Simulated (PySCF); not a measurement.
# Two-component Hartree-Fock for At⁸⁰⁺ (astatine, charge +80)

Start: [He] 2s2 2p1; 2p3/2 filled at m_j = +3/2. Calculated with PySCF 2.14 in an uncontracted even-tempered set (16 s from 74 bohr⁻², ratio 2.4; 13 p from 97 bohr⁻², ratio 2.4; 5 d from 310 bohr⁻², ratio 2.6; 4 f from 460 bohr⁻², ratio 2.6): generalised Hartree-Fock with the X2C-1e Hamiltonian and a Gaussian nucleus; one run each with spin-orbit coupling (SO) screened by Boettger's factors, then bare. This is a chosen level, not necessarily the ground level.

```csv
spinor shell,electrons,"ε, screened SO (eV)","ε, bare SO (eV)",weight of nominal j (bare SO),"rms radius, bare SO (bohr)"
1s1/2,2,-106564.2,-106564.7,1.000,0.0171
2s1/2,2,-26403.2,-26403.4,1.000,0.0669
2p3/2,1,-23310.5,-23293.7,1.000,0.0637
```

```tsv
quantity	screened SO	bare SO
E (hartree)	-10862.98192	-10862.36664
M_J	3/2	3/2
⟨J²⟩	3.750	3.750
⟨L²⟩	2.000	2.000
⟨S²⟩	0.750	0.750
```

Each row is a mean over spinors that exchange with the open shell spreads, by up to 78.554 eV (2s1/2).

Breit and QED terms are absent; they matter most for the inner s and p1/2 levels.

Densities and radii are taken from the X2C orbitals without a picture-change correction, which distorts them close to the nucleus.
